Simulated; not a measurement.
Polarisability of the curium ion Cm+, [Rn] 5f7 7s2, at imaginary frequency. Calculated with a radial shooting solver on a logarithmic mesh with Libxc functionals: scalar-relativistic Kohn-Sham, exchange-only LDA, spin-unpolarised, spherical densities, finite nucleus; Fermi nuclear charge, rms radius 5.8153 fm. Response by self-consistent Sternheimer equations with the Hartree and adiabatic exchange-only LDA kernel, the relativistic mass of each level held fixed and spin-orbit coupling left out.

| w (hartree) | alpha1(iw) (bohr^3) |
|---|---|
| 0.00266 | 65.55 |
| 0.0143 | 65.25 |
| 0.0360 | 63.67 |
| 0.0697 | 59.10 |
| 0.118 | 50.25 |
| 0.186 | 38.31 |
| 0.280 | 26.64 |
| 0.413 | 17.70 |
| 0.605 | 11.68 |
| 0.892 | 7.689 |
| 1.35 | 4.881 |
| 2.12 | 2.828 |
| 3.59 | 1.399 |
| 6.94 | 0.5252 |
| 17.5 | 0.1167 |

Static values: alpha1 = 65.56 bohr^3 (9.714 angstrom^3; uncoupled 125.1). C6 = 784.4, triple-dipole C9 = 35570 atomic units. One-pole (London) frequency 4 C6 / (3 alpha1^2) = 0.243 hartree, against 0.359 for minus the highest occupied eigenvalue.

Run time: the run behind this took 1.2 s of wall time on one thread (processor not recorded).
